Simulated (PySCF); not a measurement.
**Spinor energies of Th⁶⁷⁺ (thorium, charge +67)**

Start: [Ar] 3d5; 3d3/2 filled at m_j = -3/2, -1/2, +1/2, +3/2; 3d5/2 filled at m_j = +5/2. Calculated with PySCF 2.14 in an even-tempered Gaussian basis (15 s from 23 bohr⁻², ratio 2.8; 13 p from 30 bohr⁻², ratio 2.8; 8 d from 30 bohr⁻², ratio 2.8; 3 f from 100 bohr⁻², ratio 3): generalised Hartree-Fock with the X2C-1e Hamiltonian and a Gaussian nucleus; one run each with spin-orbit coupling (SO) switched off, then screened by Boettger's factors.

```csv
spinor shell,electrons,"ε, spin-free (eV)","ε, screened SO (eV)",weight of nominal j (screened SO),"rms radius, screened SO (bohr)"
1s1/2,2,-115324.2,-115246.9,1.000,0.0158
2s1/2,2,-25485.2,-25456.0,1.000,0.0636
2p1/2,2,-22177.8,-24731.0,1.000,0.0534
2p3/2,4,-22177.8,-21237.7,1.000,0.0624
3s1/2,2,-9615.4,-9606.1,1.000,0.158
3p1/2,2,-8653.6,-9318.4,1.000,0.149
3d3/2,4,-7927.3,-8012.5,0.999,0.141
3d5/2,1,-7927.3,-7821.7,1.000,0.145
```

(1) Where does 3p3/2 lie, and what is the 3p spin-orbit splitting (screened SO)?

```json
{"quantity": "E (hartree)", "spin-free": "-21725.00971", "screened SO": "-21805.59995"}
{"quantity": "M_J", "spin-free": "5/2", "screened SO": "5/2"}
{"quantity": "⟨J²⟩", "spin-free": "8.750", "screened SO": "8.752"}
{"quantity": "⟨L²⟩", "spin-free": "0.000", "screened SO": "7.176"}
{"quantity": "⟨S²⟩", "spin-free": "8.750", "screened SO": "2.650"}
```

Each row is a mean over spinors that exchange with the open shell spreads, by up to 36.208 eV (3p3/2).

Breit and QED terms are absent; they matter most for the inner s and p1/2 levels.

Densities and radii are taken from the X2C orbitals without a picture-change correction, which distorts them close to the nucleus.

Without spin-orbit coupling the j labels of p, d and f shells carry no meaning; the spin-free column gives the mean over the occupied spinors of each nl shell.

Results:

(1) At -8401.0 eV, 917.44 eV above 3p1/2.

Of two timed runs behind this, the shorter took 5.4 s of wall time and the longer 15 s, on one thread of Arm Neoverse V1. The hosts were shared, so the times are rough. Work shared with other runs, such as the integrals, isn't counted.
